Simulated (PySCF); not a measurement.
Can point charges reproduce the dipole moment of `[SiH2](F)CC(=C)F`?

Coordinates (GFN2-xTB, dihedral held, Å) and charges (e) from the PBE0/pcSseg-1 density (PySCF):

| atom | x | y | z | Mulliken | IAO | Hirshfeld | ESP-fitted |
| --- | --- | --- | --- | --- | --- | --- | --- |
| C1 | 2.040 | 0.150 | -0.225 | -0.1979 | -0.3933 | -0.1393 | -0.7338 |
| C2 | 0.949 | -0.537 | 0.058 | +0.1344 | +0.3051 | +0.0921 | +0.4520 |
| F3 | 0.843 | -1.819 | -0.381 | -0.2896 | -0.2860 | -0.0902 | -0.2065 |
| C4 | -0.259 | -0.089 | 0.797 | -0.5310 | -0.5876 | -0.1647 | -0.5292 |
| Si5 | -1.717 | 0.232 | -0.397 | +0.9566 | +1.1062 | +0.4387 | +0.7603 |
| F6 | -1.224 | 1.382 | -1.410 | -0.4307 | -0.5400 | -0.2087 | -0.3227 |
| H7 | 2.149 | 1.165 | 0.103 | +0.1262 | +0.1639 | +0.0533 | +0.2602 |
| H8 | 2.842 | -0.285 | -0.792 | +0.1313 | +0.1699 | +0.0513 | +0.2595 |
| H9 | -0.019 | 0.815 | 1.354 | +0.1645 | +0.1716 | +0.0589 | +0.1724 |
| H10 | -0.541 | -0.862 | 1.512 | +0.1667 | +0.1714 | +0.0510 | +0.1530 |
| H11 | -2.015 | -0.916 | -1.233 | -0.1064 | -0.1359 | -0.0690 | -0.1212 |
| H12 | -2.847 | 0.802 | 0.320 | -0.1239 | -0.1453 | -0.0734 | -0.1438 |

Problem. Form Σ q r in debye for every column and set it beside the full dipole.

Solution. The full density gives (-0.72, 0.19, 1.85) D, 1.99 D in size; dipole vectors point from the negative to the positive end.

```json
{"scheme": "Mulliken", "μx": "-1.82", "μy": "0.95", "μz": "2.13", "size (D)": "2.96", "share of the full size (%)": "149", "angle to the full dipole (°)": "23"}
{"scheme": "IAO", "μx": "-1.99", "μy": "0.02", "μz": "2.71", "size (D)": "3.36", "share of the full size (%)": "169", "angle to the full dipole (°)": "16"}
{"scheme": "Hirshfeld", "μx": "-0.71", "μy": "-0.11", "μz": "1.17", "size (D)": "1.37", "share of the full size (%)": "69", "angle to the full dipole (°)": "14"}
{"scheme": "ESP-fitted", "μx": "-0.72", "μy": "0.17", "μz": "1.88", "size (D)": "2.02", "share of the full size (%)": "101", "angle to the full dipole (°)": "1"}
```

Problem. Which set comes closest?

Solution. Length of the difference vector: ESP-fitted 0.04 D, Hirshfeld 0.74 D, Mulliken 1.37 D, IAO 1.54 D. Closest: ESP-fitted. The schemes that divide the density aren't constrained to reproduce the dipole.

Problem. What is left for the Hirshfeld atoms' own dipoles?

Solution. The Hirshfeld atoms' densities add up to the full density, so μ = Σ q r + Σ (atomic dipoles). The atomic dipoles sum to (-0.72, 0.19, 1.85) − (-0.71, -0.11, 1.17) = (-0.01, 0.30, 0.68) D, 0.74 D in size.

Problem. With the origin at the mean of the coordinates, (0.017, 0.003, -0.024) Å, which are the largest single terms, by size, of the IAO dipole along the direction of the full one?

Solution. C4 -2.41, F6 +1.84, C1 +1.70, Si5 +1.60, H8 -1.43 D; all 12 atoms together +3.23 D. The single terms depend on the origin, their sum doesn't.

Problem. Give the size of the full dipole in other units.

Solution. 1.99 D = 0.784 au = 0.415 e·Å = 6.64 × 10⁻³⁰ C·m.

The geometry is a constrained GFN2-xTB structure with the dihedral C2–C4–Si5–F6 held at 300°, isolated molecule; it need not be a minimum.

The run behind these numbers computed NMR shieldings as well. Hardware: Arm Neoverse N1, one thread, no GPU (shared host). Cost: 23 s of wall time, 0.68 GiB resident at most.
